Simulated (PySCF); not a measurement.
# A series of trigonal planar complexes of Different ions with NCH ligands

All values are computed with PySCF: state-averaged CASSCF of the d shell with SC-NEVPT2, spin-free X2C, triple-zeta basis on the metal and double-zeta on the ligands, mean-field spin-orbit coupling; model geometries with bond lengths from ionic radii.

```tsv
complex	point group	M–L / Å	L–M–L / °	solvent
[Ni(NCH)3]3+	D3h	1.84	120	none
[Cr(NCH)3]3+	D3h	1.85	120	none
[Co(NCH)3]2+	D3h	1.99	120	none
[Cu(NCH)3]2+	D3h	1.97	120	none
[Ti(NCH)3]2+	D3h	2.10	120	none
[Mo(NCH)3]3+	D3h	1.93	120	none
[Mn(NCH)3]3+	D3h	1.89	120	none
[Ag(NCH)3]2+	D3h	2.18	120	none
[V(NCH)3]2+	D3h	2.03	120	none
```

For [Mo(NCH)3]3+ the d shell alone is too small an active space: its values show what this model gives and aren't sound predictions.

Task: Rank by the spin-orbit constant ζ, lowest first.
A. [Cr(NCH)3]3+
B. [Mo(NCH)3]3+
C. [Ti(NCH)3]2+
D. [Co(NCH)3]2+
E. [Mn(NCH)3]3+
F. [Cu(NCH)3]2+
G. [Ag(NCH)3]2+
H. [V(NCH)3]2+
I. [Ni(NCH)3]3+

Result: C (107 cm⁻¹), H (158 cm⁻¹), A (243 cm⁻¹), E (328 cm⁻¹), D (512 cm⁻¹), B (584 cm⁻¹), I (670 cm⁻¹), F (803 cm⁻¹), G (1692 cm⁻¹).

Task: What are the ground states and moments?

Result: 
```
     complex  shell  ground state (NEVPT2)  total orbital splitting (CASSCF fit) / cm⁻¹  μeff(300 K) / μB
[Ni(NCH)3]3+     d7                   4A2'                                        10106              4.85
[Cr(NCH)3]3+     d3                   4A2'                                        11871              3.83
[Co(NCH)3]2+     d7                   4A2'                                         5284              5.19
[Cu(NCH)3]2+     d9                    2E'                                         4547              3.00
[Ti(NCH)3]2+     d2                   3A2'                                         6809              2.93
[Mo(NCH)3]3+     d3                   4A2'                                        16935              3.81
[Mn(NCH)3]3+     d4                    5E'                                        10619              4.24
[Ag(NCH)3]2+     d9                    2E'                                         6814              2.77
 [V(NCH)3]2+     d3                    4E'                                         6927              3.70
```

In [V(NCH)3]2+ the next state lies within 300 cm⁻¹ of the lowest, inside the method's error, so which of them is lowest is undecided.

The trigonal planar shape is imposed. Real complexes may take another, with another ground state.

Cost: 9 timed runs behind this (inputs of 10 atoms) needed 5.5 to 17 s of wall time each (median 11 s), on one thread of various AMD EPYC, Arm Neoverse and Intel Xeon processors. The hosts were shared with other jobs, which can slow a run.
